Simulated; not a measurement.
A set of 12 reactions (redistribution), with CCSD(T)/CBS values in kJ/mol:

```
                                                                                                   reaction     ΔE
            `C[N](C)[Hf]([I])([N](C)C)[N](C)C` + `BB(C)Cl` → `C[N](C)[Hf]([Cl])([N](C)C)[N](C)C` + `BB(C)I`    7.3
                                    `O[SiH](O)F` + `[SiH3]C#[C][GeH3]` → `O[SiH](O)C#[C][GeH3]` + `F[SiH3]`   30.2
                        `[CH3][GeH]([F])[SH]` + `CO[Si](N)(O)O` → `C[O][Ge]([CH3])([F])[SH]` + `N[SiH](O)O`   69.1
                                     `[NH2][Zn][AlH][F]` + `BC(=C)O` → `B[C](=C)[AlH][F]` + `[NH2][Zn][OH]`  -67.9
                         `[CH3][Al]([SH])[Br]` + `O=[C](S)[GaH2]` → `[SH][Al]([SH])[Br]` + `C[C](=O)[GaH2]`  -84.9
        `N[SiH](Cl)O[SiH3]` + `[CH3][Mo](=[O])([OH])=[S]` → `C[SiH](N)O[SiH3]` + `[O]=[Mo]([OH])(=[S])[Cl]`  -20.3
`[F][Hf]([F])([Cl])[Br]` + `[NH]=[V]([NH2])([F])[F]` → `[NH2][Hf]([F])([Cl])[Br]` + `[NH]=[V]([F])([F])[F]`   57.5
                            `N#[C][Ge]([F])([F])[F]` + `NB(O)[SeH]` → `[F][Ge]([F])([F])[SeH]` + `N#CB(N)O`  -79.5
                  `C[Si](F)(F)[SiH3]` + `CN([SiH2]O)[SiH2]Cl` → `C[Si](O)(F)[SiH3]` + `CN([SiH2]F)[SiH2]Cl`   -7.2
                                                                `C[SiH2]BS` + `BBCl` → `BB[SiH2]C` + `SBCl`    3.1
                                  `C[O][AlH][BH]S` + `BN[SiH2][SiH3]` → `B[NH][AlH][O]C` + `[SiH3][SiH2]BS`  -58.6
                                              `C=[N][SbH2]` + `[SiH3]OCCS` → `S[CH2][SbH2]` + `C=NCO[SiH3]`    9.5
```

Calculated with an electronic-structure code (gas phase, PBE0-D4/def2-TZVP geometries, no zero-point term in ΔE). CCSD(T)/CBS is the MP2 limit (def2-TZVPP, def2-QZVPP) plus CCSD(T) − MP2 in def2-TZVPP, frozen cores. This one scheme is used for every species. DFT in def2-TZVPP. B3LYP here is the variant with VWN-RPA as its local correlation; programs differ in this. Elements past krypton have def2 core potentials. For Br, Ga, Ge, Hf, I, Mo, Sb, Se, V outer-core shells are correlated without core-valence functions, which leaves a few kJ/mol of doubt a bond. Scalar relativity is left out up to krypton. Each species was taken in one conformer, which may not be the lowest. Close contacts that the SMILES don't draw, and that count in the energies: I···B 2.66 Å in `BB(C)I`.

(1) Give the mean, mean absolute and largest difference (level minus CCSD(T)/CBS, kJ/mol) for: PBE-D4, B3LYP-D4, ωB97M-V, PBE, PBE0, B3LYP, HF/def2-TZVPP, MP2/def2-TZVPP, SCS-MP2/def2-TZVPP, CCSD/def2-TZVPP, CCSD(T)/def2-TZVPP, HF/def2-QZVPP, SCS-MP2/def2-QZVPP, CCSD/CBS(def2). (Estimate.)

The largest T1 diagnostic in the set is 0.030, for `[NH]=[V]([NH2])([F])[F]` (customary mark 0.02).

CCSD(T)/CBS is a level of theory with its own doubt, and the functionals carry their triple-zeta basis error, so these figures describe this set and don't rank the functionals.

## Answers

(1) The program gave:
```json
{"level": "PBE-D4", "mean": "-1.4", "mean absolute": "9.9", "largest": "33.8"}
{"level": "B3LYP-D4", "mean": "0.5", "mean absolute": "5.9", "largest": "18.9"}
{"level": "ωB97M-V", "mean": "0.7", "mean absolute": "3.5", "largest": "14.1"}
{"level": "PBE", "mean": "-1.2", "mean absolute": "9.9", "largest": "36.0"}
{"level": "PBE0", "mean": "-0.1", "mean absolute": "6.7", "largest": "29.1"}
{"level": "B3LYP", "mean": "0.8", "mean absolute": "6.3", "largest": "22.5"}
{"level": "HF/def2-TZVPP", "mean": "4.9", "mean absolute": "9.1", "largest": "21.8"}
{"level": "MP2/def2-TZVPP", "mean": "-3.0", "mean absolute": "5.1", "largest": "-20.8"}
{"level": "SCS-MP2/def2-TZVPP", "mean": "-1.4", "mean absolute": "5.2", "largest": "-15.0"}
{"level": "CCSD/def2-TZVPP", "mean": "1.2", "mean absolute": "2.8", "largest": "-6.2"}
{"level": "CCSD(T)/def2-TZVPP", "mean": "0.5", "mean absolute": "1.6", "largest": "6.6"}
{"level": "HF/def2-QZVPP", "mean": "4.7", "mean absolute": "8.8", "largest": "21.5"}
{"level": "SCS-MP2/def2-QZVPP", "mean": "-1.7", "mean absolute": "4.7", "largest": "-14.6"}
{"level": "CCSD/CBS(def2)", "mean": "0.7", "mean absolute": "2.2", "largest": "6.8"}
```

Wall-clock times of runs on species here (5 to 29 atoms): PBE-D4/def2-TZVPP single point (48 runs), 0.65 to 14 s each on 2 to 11 threads, plus one NVIDIA H100 GPU for 9 of the runs; B3LYP-D4/def2-TZVPP single point (48 runs), 0.85 to 17 s each on 2 to 11 threads, plus one NVIDIA H100 GPU for 9 of the runs; wB97M-V/def2-TZVPP single point (48 runs), 2.7 to 36 s each on 2 to 11 threads, plus one NVIDIA H100 GPU for 9 of the runs; CCSD(T)/def2-QZVPP single point (4 runs), 5.5 s to 5.5 min each on 2 threads, plus one NVIDIA H100 GPU for 2 of the runs; PBE0-D4/def2-TZVP relaxation (48 runs), 2.8 s to 2.9 min each on 2 to 11 threads, plus one NVIDIA H100 GPU for 9 of the runs; PBE0-D4/def2-TZVP vibrational analysis (36 runs), 7.5 s to 6.5 min each on 2 to 4 threads, plus one NVIDIA H100 GPU for one of the runs. They ran on various AMD EPYC, Arm Neoverse and Intel Xeon processors (where recorded). Some hosts and some GPUs were shared, so the times are rough. The program was a development build.
